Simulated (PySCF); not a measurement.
In(F)(OH)2(NH3) (FH₅InNO₂), SMILES N.[OH][In]([OH])[F] (of its parts, which are bonded in the computed structure), neutral, multiplicity 1. Atoms are numbered in the order given.

```xyz
10

In    -0.0416     0.1102     0.1710
F      1.8107     0.7806    -0.0732
O     -0.2899    -1.6166     1.1715
H     -0.5788    -1.4873     2.0841
O     -1.4821     1.4862    -0.0990
H     -1.0715     2.3580    -0.1901
N      0.1373    -1.1586    -1.7395
H     -0.5190    -0.9873    -2.5016
H      0.0379    -2.1282    -1.4294
H      1.0883    -1.0249    -2.0895
```
Charge 0, spin multiplicity 1.

Geometry optimised at r2SCAN-D4/def2-SVP. The structure was generated by enumeration; whether it is a known compound was not checked. The def2 effective core potentials stand for the cores of In; spin–orbit coupling is left out. One conformer was computed; it need not be the lowest.

All values below come from IEF-PCM-M06-2X/def2-SVP run with PySCF 2.14.0.

The values are the electrostatic part of the solvation free energy, E(continuum) − E(gas) at the gas-phase geometry, in a cavity of scaled van der Waals radii (PySCF's table); cavitation and dispersion terms are not included. A continuum can't describe solvent molecules that bind to the metal. In vacuum the orbital gap is 9.46 eV. The dipole moment in vacuum is 3.56 D.

Computed values in water (ε = 78.36), tetrahydrofuran (ε = 7.43), benzene (ε = 2.27):
```json
[
 {"solvent": "water", "ε": "78.36", "ΔG(elec) (kcal/mol)": "-20.8", "dipole (D)": "3.95", "gap (eV)": "9.69"},
 {"solvent": "tetrahydrofuran", "ε": "7.43", "ΔG(elec) (kcal/mol)": "-17.3", "dipole (D)": "3.90", "gap (eV)": "9.65"},
 {"solvent": "benzene", "ε": "2.27", "ΔG(elec) (kcal/mol)": "-9.9", "dipole (D)": "3.78", "gap (eV)": "9.57"}
]
```
